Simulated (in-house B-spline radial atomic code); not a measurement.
The outermost shell (largest non-relativistic mean radius) with and without relativity; Dirac values are averaged over j. Computed with a radial B-spline atomic code at the basis-set limit: non-relativistic Hartree-Fock and Dirac-Hartree-Fock, averages of the configuration (point nuclei without relativity, finite nuclei with it).

```
ion           configuration  outermost shell  radius non-relativistic (bohr)  radius Dirac (bohr)  radius change (%)  level non-relativistic (eV)  level Dirac (eV)  spin-orbit splitting (eV)
 Tl  [Xe] 4f14 5d10 6s2 6p1               6p                          3.9263               3.8471            -2.0164                       -5.235           -5.1198                    0.94725
 Pb  [Xe] 4f14 5d10 6s2 6p2               6p                          3.4569               3.3688            -2.5496                       -6.527           -6.4848                      1.502
 Bi  [Xe] 4f14 5d10 6s2 6p3               6p                          3.1365               3.0508            -2.7328                       -7.788           -7.8082                     2.1036
 Po  [Xe] 4f14 5d10 6s2 6p4                ?                               ?                    ?                  ?                            ?                 ?                          ?
 At  [Xe] 4f14 5d10 6s2 6p5               6p                          2.7022               2.6242            -2.8849                      -10.337           -10.486                     3.4753
 Rn  [Xe] 4f14 5d10 6s2 6p6                ?                               ?                    ?                  ?                            ?                 ?                          ?
 Fr                [Rn] 7s1                ?                               ?                    ?                  ?                            ?                 ?                          ?
 Ra                [Rn] 7s2               7s                          5.5739               5.0328             -9.707                       -4.048           -4.5233                          -
 Ac            [Rn] 6d1 7s2               7s                          5.2341               4.6016            -12.084                       -4.381           -5.1857                          -
 Th            [Rn] 6d2 7s2               7s                          4.9838               4.3065             -13.59                       -4.647           -5.6993                          -
 Pa        [Rn] 5f2 6d1 7s2               7s                          5.1054               4.4156            -13.512                       -4.489             -5.41                          -
  U        [Rn] 5f3 6d1 7s2               7s                          5.0503               4.3415            -14.034                       -4.537            -5.506                          -
 Np        [Rn] 5f4 6d1 7s2               7s                           4.999               4.2722            -14.539                       -4.583           -5.6016                          -
```

Fill in the row of Po.

outermost shell: 6p; radius non-relativistic (bohr): 2.895; radius Dirac (bohr): 2.8132; radius change (%): -2.8241; level non-relativistic (eV): -9.053; level Dirac (eV): -9.1358; spin-orbit splitting (eV): 2.7598.

Fill in the row of Rn.

outermost shell: 6p; radius non-relativistic (bohr): 2.5434; radius Dirac (bohr): 2.4688; radius change (%): -2.934; level non-relativistic (eV): -11.647; level Dirac (eV): -11.868; spin-orbit splitting (eV): 4.2546.

Fill in the row of Fr.

outermost shell: 7s; radius non-relativistic (bohr): 6.6297; radius Dirac (bohr): 5.9221; radius change (%): -10.674; level non-relativistic (eV): -3.209; level Dirac (eV): -3.6112.

Which member changes most?

Neptunium (Np): its 7s shell contracts by 14.5 %.

Cost: 26 timed runs behind this took 0.1 to 3.4 s of wall time each (median 0.89 s), on one thread (processor not recorded).
